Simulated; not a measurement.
Consider the redistribution: `N[SiH](F)[SiH2]F` + `C#C[SiH2]S` → `F[SiH2][SiH](F)S` + `C#C[SiH2]N`.

Isolated molecules relaxed with PBE0-D4/def2-TZVP; ΔE leaves out vibrations. CCSD(T)/CBS adds triple-zeta CCSD(T) − MP2 to the extrapolated MP2 energy (def2 sets, frozen cores). Functionals use def2-TZVPP. Each species was taken in one conformer, which may not be the lowest.

`N[SiH](F)[SiH2]F`:

Cartesian coordinates in Å:
```
N 0.945 1.325 0.576
Si 0.460 0.354 -0.728
F 1.643 -0.499 -1.408
Si -1.125 -1.146 0.144
F -0.744 -1.382 1.692
H 1.427 2.201 0.456
H 1.069 0.946 1.500
H -0.044 1.242 -1.805
H -1.135 -2.471 -0.527
H -2.496 -0.572 0.101
```

`C#C[SiH2]S`:

```xyz
8

C    -1.006    0.781    1.986
C    -0.389    0.500    0.990
Si    0.539    0.071   -0.514
S    -0.448   -1.633   -1.337
H    -1.553    1.030    2.867
H     1.945   -0.236   -0.159
H     0.515    1.217   -1.455
H     0.397   -1.730   -2.378
```

`F[SiH2][SiH](F)S`:

Z-matrix (Å, degrees):
```
Si
Si 1 2.348
F 1 1.609 2 106.6
H 1 1.484 2 113.7 3 118.8
H 1 1.485 2 110.3 3 -117.2
S 2 2.120 1 107.7 3 36.9
F 2 1.603 1 109.4 3 -85.5
H 2 1.483 1 114.5 3 154.2
H 6 1.345 2 94.3 1 -38.7
```

`C#C[SiH2]N`:

```xyz
9

C     1.731    1.380   -0.982
C     0.712    0.865   -0.589
Si   -0.826    0.065    0.019
N    -0.598   -1.384    0.903
H     2.629    1.837   -1.330
H    -1.649   -0.246   -1.173
H    -1.500    1.045    0.904
H    -0.199   -1.344    1.827
H    -0.300   -2.218    0.422
```

| species | r2SCAN-D4 energy (Eh) |
| --- | --- |
| `N[SiH](F)[SiH2]F` | -836.55990 |
| `C#C[SiH2]S` | -766.21636 |
| `F[SiH2][SiH](F)S` | -1179.38705 |
| `C#C[SiH2]N` | -423.38798 |

Task: Work out ΔE.

Result: ΔE = (-1179.38705) + (-423.38798) − (-836.55990) − (-766.21636) = 0.00123 Eh = +3.2 kJ/mol. CCSD(T)/CBS gives +5.8 kJ/mol.

Largest T1 diagnostic among the species: 0.012.

Wall times of runs on species here (8 to 10 atoms): PBE0-D4/def2-TZVPP single point (4 runs), 3.2 to 3.7 s each; r2SCAN-D4/def2-TZVPP single point (4 runs), 5.5 to 6.5 s each; PBE0-D4/def2-TZVP relaxation (4 runs), 22 to 38 s each; CCSD(T)/def2-TZVPP single point (4 runs), 61 s to 3.2 min each; PBE0-D4/def2-TZVP vibrational analysis (3 runs), 2 to 2.8 min each. They ran on 2 to 4 threads of Arm Neoverse V1 or Intel Xeon Platinum 8259CL. The hosts were shared with other jobs. The program was a development build.
